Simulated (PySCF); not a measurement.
A structure optimised at PBE0-D3(BJ)/def2-SVP (Å):
```
atom  x, y, z in Å
F1     2.3865    0.1711    0.0514
C2     1.0705   -0.0102    0.0134
C3     0.2111    1.0792    0.0280
C4    -1.1559    0.8179   -0.0098
C5    -1.5839   -0.5091   -0.0601
N6    -0.7480   -1.5442   -0.0756
C7     0.5569   -1.3043   -0.0398
H8     0.6138    2.0934    0.0682
H9    -1.8808    1.6347    0.0002
H10   -2.6536   -0.7433   -0.0892
H11    1.2447   -2.1573   -0.0528
```

Neutral, closed shell.

Task: Which heavy atoms are bonded, and with what formal order?

Result: F1–C2 1.33 Å (single); C2–C3 1.39 Å (aromatic); C3–C4 1.39 Å (aromatic); C4–C5 1.40 Å (aromatic); C5–N6 1.33 Å (aromatic); N6–C7 1.33 Å (aromatic); C2–C7 1.39 Å (aromatic). Bonds to hydrogen (Å): C3–H8 1.09; C4–H9 1.09; C5–H10 1.10; C7–H11 1.10.

Task: Give the structure as a SMILES string.

Result: `Fc1cccnc1`, C5H4FN, 3-fluoropyridine. Among its features: pyridine-type ring nitrogen and C–F bond.

Task: What is the point group of this geometry?

Result: Cs (tolerance 0.08 Å).

Task: Which rings does it hold (smallest set)?

Result: C2–C3–C4–C5–N6–C7 (6 members, 0.00 Å rms from planarity).

Task: Classify the heavy atoms.

Result: F1: aryl fluorine; C2: aromatic C–F carbon; C3: aromatic CH carbon; C4: aromatic CH carbon; C5: aromatic CH next to a ring nitrogen; N6: pyridine-type nitrogen; C7: aromatic CH next to a ring nitrogen.

Task: What is the arrangement about C4?

Result: It has 3 neighbours (C3, C5, H9) and is planar (angles 120.7°, 120.5° and 118.7°, sum 360.0°, 0.00 Å off the plane of its three neighbours).

Task: What is the arrangement about C5?

Result: It has 3 neighbours (C4, N6, H10) and is planar (angles 123.2°, 120.3° and 116.5°, sum 360.0°, 0.00 Å off the plane of its three neighbours).

These are computed values.

Cost: the PBE0-D3(BJ)/def2-SVP geometry optimisation behind this (11 atoms in its input) took 37 s of wall time on one thread (processor not recorded).
